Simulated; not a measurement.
Reactions of CH8OSiSn (`C[SiH](O)[SnH3]`).

Isolated molecules relaxed with PBE0-D4/def2-TZVP; ΔE leaves out vibrations. CCSD(T)/CBS is the MP2 limit (def2-TZVPP, def2-QZVPP) plus CCSD(T) − MP2 in def2-TZVPP, frozen cores. This one scheme is used for every species. DFT in def2-TZVPP. Open shells (•) are unrestricted, without spin–orbit coupling. def2 core potentials past Kr. For Ge, Sn outer-core shells are correlated without core-valence functions, which leaves a few kJ/mol of doubt a bond. Scalar relativity is left out up to krypton. One conformer a species, not always the lowest.

```csv
reaction,CCSD(T)/CBS(def2) (kJ/mol)
`C[SiH](O)[SnH3]` + `[Cl][GeH2][Cl]` → `C[SiH2][SnH3]` + `[OH][GeH]([Cl])[Cl]`,?
`C[SiH](O)[SnH3]` + NH₃ → `[NH2][SnH3]` + `C[SiH2]O`,31
`C[SiH](O)[SnH3]` → `C[SiH]O`• + `[SnH3]`•,?
`C[SiH](O)[SnH3]` + `O[SiH2][O][GeH2][OH]` → `C[SiH](O)O[SiH2]O` + `[OH][GeH2][SnH3]`,-101
`C[SiH](O)[SnH3]` + CH₄ → `C[SiH](C)[SnH3]` + H₂O,87
`C[SiH](O)[SnH3]` + `O[SiH](O)F` → `C[Si@H](O)O[Si@@H](O)F` + `[SnH4]`,-120
`C[SiH](O)[SnH3]` + `[SiH3]S` → `S[SiH2][SnH3]` + `C[SiH2]O`,-9
`C[SiH](O)[SnH3]` + H–F → `C[SiH](F)[SnH3]` + H₂O,-44
```

Q: Fill in the missing values. (Estimate.)

A: The calculation gave: `C[SiH](O)[SnH3]` + `[Cl][GeH2][Cl]` → `C[SiH2][SnH3]` + `[OH][GeH]([Cl])[Cl]`: +42.0 kJ/mol; `C[SiH](O)[SnH3]` → `C[SiH]O`• + `[SnH3]`•: +297.9 kJ/mol.

Largest T1 diagnostic: 0.015, for `[SnH3]`•.

Wall times of runs on species here (2 to 14 atoms): PBE0-D4/def2-TZVPP single point (22 runs), 0.15 to 10 s each on 2 to 4 threads, plus one NVIDIA H100 GPU for 3 of the runs; PBE0-D4/def2-TZVP vibrational analysis (16 runs), 0.8 s to 2.7 min each on 2 to 4 threads. They ran on various AMD EPYC and Arm Neoverse processors (where recorded). Some hosts and some GPUs were shared, so the times are rough. The program was a development build.
